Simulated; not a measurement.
`C[SiH](C)[NH][AlH2]` + `CC[SiH2]F` → `C[SiH](C)[SiH2]F` + `CC[NH][AlH2]`  (redistribution)

Program: an electronic-structure code. Geometries: PBE0-D4/def2-TZVP. ΔE: electronic, gas phase. CCSD(T)/CBS adds triple-zeta CCSD(T) − MP2 to the extrapolated MP2 energy (def2 sets, frozen cores). This one scheme is used for every species. Each species was taken in one conformer, which may not be the lowest.

| species | CCSD(T)/CBS(def2) energy (Eh) |
| --- | --- |
| `C[SiH](C)[NH][AlH2]` | -668.00241 |
| `CC[SiH2]F` | -469.26003 |
| `C[SiH](C)[SiH2]F` | -759.55313 |
| `CC[NH][AlH2]` | -377.65408 |

(1) Work out ΔE.

Largest T1 diagnostic among the species: 0.011.

## Answers

(1) ΔE = (-759.55313) + (-377.65408) − (-668.00241) − (-469.26003) = 0.05523 Eh = +145.0 kJ/mol.

From PBE to PBE0 (25 % exact exchange), in def2-TZVPP and without D4, ΔE moves by +9.5 kJ/mol.

Wall times of runs on species here: CCSD(T)/def2-TZVPP single point (4 runs), 7.5 s to 24 min each. They ran on 2 to 4 threads of various AMD EPYC and Arm Neoverse processors, plus one NVIDIA H100 GPU for one of the runs. Shared hosts and GPUs; development build.
